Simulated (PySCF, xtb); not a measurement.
B(H)2(Me)(PH3) (CH8BP), SMILES BC.P (of its parts, which are bonded in the computed structure), neutral, multiplicity 1.

Geometry: B3LYP-D3(BJ)/def2-SVP.

Computed with IEF-PCM-B3LYP/def2-SVP run with PySCF 2.14.0.

The values are the electrostatic part of the solvation free energy, E(continuum) − E(gas) at the gas-phase geometry, in a cavity of scaled van der Waals radii (PySCF's table); cavitation and dispersion terms are not included. In vacuum the orbital gap is 8.14 eV. The dipole moment in vacuum is 3.95 D.

### Question
Estimate the values in water (ε = 78.36), acetone (ε = 20.49), n-hexane (ε = 1.88). (The exact figures need the calculation; the answer reports its results.)

### Answer

```
solvent       ε  ΔG(elec) (kcal/mol)  dipole (D)  gap (eV)
--------  -----  -------------------  ----------  --------
water     78.36                 -6.2        5.31      8.87
acetone   20.49                 -5.9        5.23      8.83
n-hexane   1.88                 -2.2        4.42      8.40
```

For comparison, GFN2-xTB/ALPB(water) (xtb, at the GFN2-xTB geometry, all terms of that model) gives -3.3 kcal/mol.
